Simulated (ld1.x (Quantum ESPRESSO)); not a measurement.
## Cu (Z = 29): ultrasoft pseudisation with PW91, scalar-relativistic reference atom.

ld1.x (Quantum ESPRESSO) 7.5 was run on this input:

```
&input
   title='Cu', zed=29., rel=1, dft='PW91', iswitch=3,
   config='[Ar] 3d10 4s1 4p0',
   nld=3, rlderiv=2.15, eminld=-7.0, emaxld=5.0, deld=0.02
 /
 &inputp
   pseudotype=3, tm=.true., lloc=-2, rcloc=1.55,
   nlcc=.true., new_core_ps=.true.,
   which_augfun='PSQ', rmatch_augfun=0.70,
   file_pseudopw='Cu.UPF', file_wfcaegen='ae.wfc', file_wfcncgen='nc.wfc', file_beta='beta', file_chi='chi', file_wfcusgen='us.wfc'
 /
6
4S  1  0   1.00   0.00  1.70  1.95  0.0
4S  1  0   0.00   1.65  1.70  1.95  0.0
3P  2  1   6.00   0.00  1.05  1.10  0.0
4P  3  1   0.00   0.00  1.05  1.10  0.0
3D  3  2  10.00   0.00  0.60  0.75  0.0
3D  3  2   0.00   0.05  0.60  0.75  0.0
 &test
   configts(1)='3p6 3d10 4s1 4p0'
 /
```

Command:

```bash
ld1.x < Cu.in > Cu.out
```

Output (shortened: banner, matrices, multipoles, cross overlaps and the repeated all-electron block are left out):

```
Program LD1 v.7.5
     --------------------------- All-electron run ----------------------------

     Cu
     scalar relativistic calculation

     atomic number is 29.00
     dft =PW91   lsd =0 sic =0 latt =0  beta=0.20 tr2=1.0E-14
     Exchange-correlation= PW91
                           (   1   4   2   2   0   0   0)
     mesh =1199 r(mesh) = 100.25372 a.u. xmin = -7.00 dx = 0.01250
     1 Ry =  13.60569312 eV, c = 137.03599908

     n l     nl                  e(Ry)          e(Ha)          e(eV)
     1 0     1S 1( 2.00)      -650.6845      -325.3423     -8853.0141
     2 0     2S 1( 2.00)       -78.1068       -39.0534     -1062.6971
     2 1     2P 1( 6.00)       -67.4270       -33.7135      -917.3912
     3 0     3S 1( 2.00)        -8.4302        -4.2151      -114.6988
     3 1     3P 1( 6.00)        -5.3059        -2.6530       -72.1906
     3 2     3D 1(10.00)        -0.3758        -0.1879        -5.1132
     4 0     4S 1( 1.00)        -0.3427        -0.1714        -4.6630
     4 1     4P 1( 0.00)        -0.0550        -0.0275        -0.7484

     final scf error:  9.6E-15 reached in  34 iterations

     Etot =   -3310.516521 Ry,   -1655.258260 Ha,  -45041.871862 eV

     Ekin =    3359.695290 Ry,    1679.847645 Ha,   45710.983106 eV
     Encl =   -7970.456772 Ry,   -3985.228386 Ha, -108443.588887 eV
     Eh   =    1436.152256 Ry,     718.076128 Ha,   19539.846867 eV
     Exc  =    -135.907295 Ry,     -67.953647 Ha,   -1849.112948 eV

     normalization and overlap integrals

     s(1S/1S) =  1.000000  <r> =   0.0521  <r2> =    0.0037  r(max) =   0.0341
     s(2S/2S) =  1.000000  <r> =   0.2352  <r2> =    0.0653  r(max) =   0.1960
     s(2P/2P) =  1.000000  <r> =   0.2064  <r2> =    0.0523  r(max) =   0.1585
     s(3S/3S) =  1.000000  <r> =   0.7119  <r2> =    0.5864  r(max) =   0.6112
     s(3P/3P) =  1.000000  <r> =   0.7493  <r2> =    0.6650  r(max) =   0.6189
     s(3D/3D) =  1.000000  <r> =   1.0466  <r2> =    1.5720  r(max) =   0.6036
     s(4S/4S) =  1.000000  <r> =   2.9299  <r2> =   10.1891  r(max) =   2.2710
     s(4P/4P) =  1.000000  <r> =   5.1292  <r2> =   32.3231  r(max) =   3.6517

     ------------------------ End of All-electron run ------------------------

     --------------------- Generating US pseudopotential ---------------------

      Generating local potential from pseudized AE potential:
      Matching radius rcloc =   1.5500
      Enforcing V''(0)=0 (lloc=-2)

      Local pseudo, rcloc= 1.541 Estimated cut-off energy=    13.59 Ry

      Computing core charge for nlcc:

       r > 0.33 : true rho core
      Core charge pseudized with two Bessel functions
      Integrated core pseudo-charge :   9.47
      Wfc-us  4S rcutus= 1.930  Estimated cut-off energy=    11.40 Ry
      Wfc-us  4S rcutus= 1.930  Estimated cut-off energy=    14.56 Ry
      Wfc-us  3P rcutus= 1.114  Estimated cut-off energy=    66.75 Ry
      Wfc-us  4P rcutus= 1.114  Estimated cut-off energy=   118.16 Ry
      Wfc-us  3D rcutus= 0.747  Estimated cut-off energy=   201.52 Ry
      Wfc-us  3D rcutus= 0.747  Estimated cut-off energy=   202.72 Ry

     Q pseudized with Bessel functions
     Expected ecutrho=     877.5151 due to l1=  2   l2=  2

     ------------------- End of pseudopotential generation -------------------

     Computing logarithmic derivative in   2.14679
     Computing logarithmic derivative in   2.14679
     Computing the partial wave expansion
     R is outside the sphere for l=    0 j= 0.00
     R is outside the sphere for l=    0 j= 0.00
     R is outside the sphere for l=    1 j= 0.00
     R is outside the sphere for l=    1 j= 0.00
     R is outside the sphere for l=    2 j= 0.00
     R is outside the sphere for l=    2 j= 0.00

     ---------------------- Testing the pseudopotential ----------------------

     Cu
     scalar relativistic calculation

     atomic number is 29.00   valence charge is 17.00
     dft =PW91   lsd =0 sic =0 latt =0  beta=0.20 tr2=1.0E-14
     mesh =1199 r(mesh) = 100.25372 xmin = -7.00 dx = 0.01250

     n l     nl             e AE (Ry)        e PS (Ry)    De AE-PS (Ry)
     2 1     3P   1( 6.00)       -5.30591       -5.30591       -0.00000
     3 2     3D   1(10.00)       -0.37581       -0.37581        0.00000
     1 0     4S   1( 1.00)       -0.34272       -0.34272        0.00000
     3 1     4P   1( 0.00)       -0.05500       -0.05500       -0.00000

     eps = 7.2E-15  iter = 10

     Etot =   -3310.516521 Ry,   -1655.258260 Ha,  -45041.871862 eV
     Etotps =  -351.808390 Ry,    -175.904195 Ha,   -4786.596994 eV

     Ekin =     182.643718 Ry,      91.321859 Ha,    2484.994373 eV
     Encl =    -576.475104 Ry,    -288.237552 Ha,   -7843.343356 eV
     Ehrt =     274.357735 Ry,     137.178867 Ha,    3732.827143 eV
     Ecxc =     -87.941616 Ry,     -43.970808 Ha,   -1196.506640 eV
     (Ecc =     -48.697674 Ry,     -24.348837 Ha,    -662.565607 eV)
     Epseu=    -144.393122 Ry,     -72.196561 Ha,   -1964.568514 eV

     ---------------------- End of pseudopotential test ----------------------
```

Generation and configuration tests took about 1.5 s on one core of a shared server CPU.
